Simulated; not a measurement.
Q: Charge is removed step by step from the 6d down level of neutral flerovium, starting from [Rn] 5f14 6d(up 5, down 5) 7s2 7p2. Calculated with a radial shooting solver on a logarithmic mesh with Libxc functionals: scalar-relativistic Kohn-Sham, LDA (Slater exchange, Perdew-Wang correlation), spin-polarised, spherical densities, finite nucleus; open shells are filled with parallel spins first (spin-orbit coupling, left out, can overturn this in heavy ions); Fermi nuclear charge, rms radius 6.1 fm (estimated from 0.836 A^(1/3) + 0.57 fm). At the starting occupation the eigenvalue is -17.125 eV. Estimate the energy to remove one whole electron from this level, the eigenvalue at the end, and how far E(n) bends from a straight line.

A: Delta-SCF 22.248 eV; final eigenvalue -27.656 eV; the deviation from the straight line is -1.318 eV at 0.5 electron removed, the largest on the grid computed. Slater's transition state (half an electron removed) gives 22.189 eV. Integrating minus the eigenvalue over the occupation (Janak's theorem) gives 22.256 eV. In this scalar-relativistic scheme the density is built from large components alone, so the theorem holds only approximately. The mean slope of the eigenvalue, de/dn, is 10.5 eV per electron.

Timing: 11 timed runs behind this needed 0.36 to 0.37 s of wall time each (median 0.37 s), on one thread (processor not recorded).
